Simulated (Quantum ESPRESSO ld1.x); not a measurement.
Pa68+, configuration [Ar] 3d5. Calculated with ld1.x of Quantum ESPRESSO 7.5: Dirac Kohn-Sham, revPBE, spin-unpolarised, spherical densities, point nucleus; open shells fill j = l - 1/2 first.

Spin-orbit splittings of the eigenvalues, e(l+1/2) - e(l-1/2), with zeta = 2 splitting/(2l+1) and mean radii in bohr:

shell,occ.,splitting (eV),zeta (eV),<r> j=l-1/2,<r> j=l+1/2
2p,6,3664,2443,0.04636,0.05630
3p,6,927.4,618.3,0.1345,0.1503
3d,5,197.5,79.00,0.1286,0.1333

The calculation behind this took 1.4 s on one thread (processor not recorded).
